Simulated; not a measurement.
Reaction (formal exchange of groups at a Ga–C bond): `C[CH](F)[GaH][NH2]` + SiH₄ → `[NH2][GaH][SiH3]` + `CCF`

Isolated molecules relaxed with PBE0-D4/def2-TZVP; ΔE leaves out vibrations. CCSD(T)/CBS is the MP2 limit (def2-TZVPP, def2-QZVPP) plus CCSD(T) − MP2 in def2-TZVPP, frozen cores. This one scheme is used for every species. For Ga outer-core shells are correlated without core-valence functions, which leaves a few kJ/mol of doubt a bond. Scalar relativity is left out up to krypton. Each species was taken in one conformer, which may not be the lowest.

`C[CH](F)[GaH][NH2]`:

```xyz
12

C     0.726   -1.717   -0.030
C    -0.398   -0.772    0.326
F    -0.267   -0.406    1.677
Ga   -0.461    0.904   -0.760
N    -0.248    2.422    0.200
H     0.718   -2.596    0.622
H     1.703   -1.236    0.062
H     0.613   -2.059   -1.063
H    -1.353   -1.304    0.249
H    -0.654    1.003   -2.308
H    -0.248    3.355   -0.175
H    -0.132    2.409    1.199
```

SiH₄:

Z-matrix (Å, degrees):
```
Si
H 1 1.485
H 1 1.485 2 109.5
H 1 1.485 2 109.5 3 -120.0
H 1 1.485 2 109.5 3 120.0
```

`[NH2][GaH][SiH3]`:

Cartesian coordinates in Å:
```
N 1.442 -1.349 0.051
Ga 0.724 0.189 -0.598
Si -1.410 0.854 0.285
H 2.327 -1.726 -0.243
H 1.001 -1.926 0.747
H 1.585 0.928 -1.678
H -1.325 2.192 0.935
H -1.915 -0.113 1.299
H -2.429 0.952 -0.798
```

`CCF`:

Cartesian coordinates in Å:
```
C -0.570 -0.194 0.480
C 0.517 0.139 -0.505
F 1.367 1.094 0.029
H -1.238 -0.948 0.055
H -1.159 0.692 0.720
H -0.146 -0.593 1.403
H 0.107 0.549 -1.433
H 1.123 -0.739 -0.748
```

| level | ΔE (eV) |
| --- | --- |
| HF/def2-QZVPP | -0.59 |
| CCSD/CBS(def2) | -0.52 |

Task: What does CCSD(T)/CBS give? (Estimate.)

Result: Computed: -0.51 eV. The listed levels differ from it by -0.08, -0.01 eV.

Largest T1 diagnostic among the species: 0.015.

In def2-TZVPP, CCSD(T) changes the Hartree–Fock value by +0.07 eV (the triples alone add +0.01 eV) and MP2 changes it by +0.11 eV. The D4 term adds +0.04 eV with B3LYP and +0.02 eV with PBE0; it sums over pairs of atoms, weighted by their polarisabilities, and B3LYP, whose exchange is more repulsive, gets the larger term.

B3LYP here is the variant with VWN-RPA as its local correlation; programs differ in this.

CCSD(T)/CBS has its own doubt, a few kJ/mol and more with outer-core shells, so smaller differences from it don't rank the levels.

Wall-clock times of runs on species here (5 to 12 atoms): PBE0-D4/def2-TZVPP single point (4 runs), 0.45 to 3.8 s each on 2 to 4 threads; CCSD(T)/def2-QZVPP single point, 12 s on 2 threads; PBE0-D4/def2-TZVP relaxation (4 runs), 2 to 48 s each on 2 to 4 threads; MP2/def2-QZVPP single point (3 runs), 10 to 32 s each on 2 to 4 threads; PBE0-D4/def2-TZVP vibrational analysis (3 runs), 9 s to 1.8 min each on 2 threads; CCSD(T)/def2-TZVPP single point (4 runs), 1 s to 5.9 min each on 2 to 4 threads. The processor was Arm Neoverse V2 (where recorded). Some hosts were shared, and the program was a development build.
